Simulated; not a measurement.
All-electron atom: neutral meitnerium in [Rn] 5f14 6d9 (a chosen configuration; the ground configuration is not known). All-electron calculation, scalar-relativistic Kohn-Sham, PW91, spin-polarised, spherical densities, finite nucleus; open shells are filled with parallel spins first (spin-orbit coupling, left out, can overturn this in heavy ions); Fermi nuclear charge, rms radius 6.02 fm (estimated from 0.836 A^(1/3) + 0.57 fm). Program: a radial shooting solver on a logarithmic mesh with Libxc functionals.

Local quantities along the radius. ELF = 1/(1 + alpha^2) is the electron localisation function; alpha = (tau - tau_W)/tau_unif compares the Pauli kinetic energy density with that of the uniform gas (summed over spins); r v_xc is r times the local exchange-correlation potential of spin up (hartree bohr). tau is taken from the large components.

r (bohr),ELF,alpha,r v_xc
0.0004619,1.000,0.01105,-0.1517
0.000631,1.000,0.01323,-0.1711
0.000869,1.000,0.01644,-0.1961
0.001187,1.000,0.02112,-0.2266
0.001622,0.999,0.02851,-0.2636
0.002216,0.998,0.04099,-0.3068
0.003051,0.996,0.06477,-0.3558
0.004168,0.988,0.1124,-0.4047
0.005695,0.954,0.2200,-0.4493
0.00778,0.814,0.4784,-0.4843
0.01071,0.488,1.024,-0.5107
0.01464,0.334,1.411,-0.5449
0.02,0.502,0.9968,-0.6534
0.02754,0.731,0.6059,-0.8045
0.03762,0.697,0.6587,-0.8849
0.05139,0.399,1.228,-0.8922
0.07021,0.449,1.109,-1.015
0.09669,0.696,0.6615,-1.231
0.1321,0.457,1.090,-1.210
0.1805,0.433,1.144,-1.301
0.2465,0.706,0.6448,-1.534
0.3395,0.380,1.278,-1.329
0.4638,0.484,1.032,-1.393
0.6337,0.625,0.7751,-1.516
0.8657,0.446,1.114,-1.368
1.192,0.520,0.9606,-1.293
1.629,0.503,0.9943,-1.184
2.225,0.338,1.400,-1.024
3.064,0.177,2.153,-0.8310
4.186,0.053,4.213,-0.5744
5.719,0.008,11.38,-0.4607
7.813,0.000,46.38,-0.2729

On this mesh the ELF has minima near r = 0.015, 0.060, 0.15, 0.40, 0.87 bohr, which separate the shells, and maxima near 0.032 (0.75), 0.097 (0.70), 0.25 (0.71), 0.54 (0.64), 1.4 (0.54).

Self-consistent cycle (total energy in hartree, residual of the potential): 1: -43590.08877, 2e+01; 2: -43595.44561, 1e+01; 3: -43593.17236, 2e+00; 4: -43592.06681, 2e-01; 5: -43592.08419, 7e-02; 6: -43592.08033, 2e-02; 7: -43592.08296, 1e-02; 8: -43592.08295, 3e-03; 9: -43592.08297, 7e-04; 10: -43592.08297, 2e-05; 11: -43592.08297, 7e-06; 12: -43592.08297, 8e-07; 13: -43592.08297, 2e-07; 14: -43592.08297, 4e-09.

The calculation behind this took 0.44 s (wall time) on one thread (processor not recorded).
